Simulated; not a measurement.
Basis-set series for C$_{2}$H$_{5}$NSi, SMILES `NC#C[SiH3]`. Total charge 0; spin multiplicity 1. Geometry: relaxed with PBE0-D4/def2-TZVP. It is one conformer, not always the lowest.

```
atom    x (Å)    y (Å)    z (Å)
  N1   0.7353   0.3950  -2.2903
  C2   0.3286   0.1774  -1.0381
  C3  -0.0892  -0.0241   0.0824
 Si4  -0.7068  -0.3216   1.7522
  H5   1.0715   1.3233  -2.4950
  H6   1.2893  -0.3343  -2.7123
  H7  -0.4299   0.8630   2.6057
  H8  -0.0267  -1.5063   2.3379
  H9  -2.1721  -0.5724   1.7576
```

```
functional       basis  functions  energy (Eh)  HOMO (eV)  LUMO (eV)
   PBE0-D4    def2-SVP         85   -422.92687      -6.49       0.41
   PBE0-D4  def2-TZVPP        205   -423.18006      -6.63       0.22
   ωB97M-V    def2-SVP         85   -423.12007      -8.64       2.49
   ωB97M-V  def2-TZVPP        205   -423.38072      -8.81       1.99
```

Problem. Give the rows for def2-QZVPP. (Estimate.)

Solution. The program gave:
```json
{"functional": "PBE0-D4", "basis": "def2-QZVPP", "functions": "391", "energy (Eh)": "-423.19742", "HOMO (eV)": "-6.66", "LUMO (eV)": "0.13"}
{"functional": "ωB97M-V", "basis": "def2-QZVPP", "functions": "391", "energy (Eh)": "-423.39652", "HOMO (eV)": "-8.84", "LUMO (eV)": "1.24"}
```

Positive LUMOs are unbound and depend on the basis.

Wall-clock times of runs on this molecule (9 atoms): PBE0-D4/def2-SVP single point, 1.1 s; wB97M-V/def2-SVP single point, 4.6 s; PBE0-D4/def2-QZVPP single point, 7.5 s; wB97M-V/def2-TZVPP single point, 12 s; PBE0-D4/def2-TZVP relaxation, 18 s; PBE0-D4/def2-TZVP vibrational analysis, 2 min. They ran on 2 threads of Arm Neoverse V1. The hosts were shared with other jobs. The program was a development build.
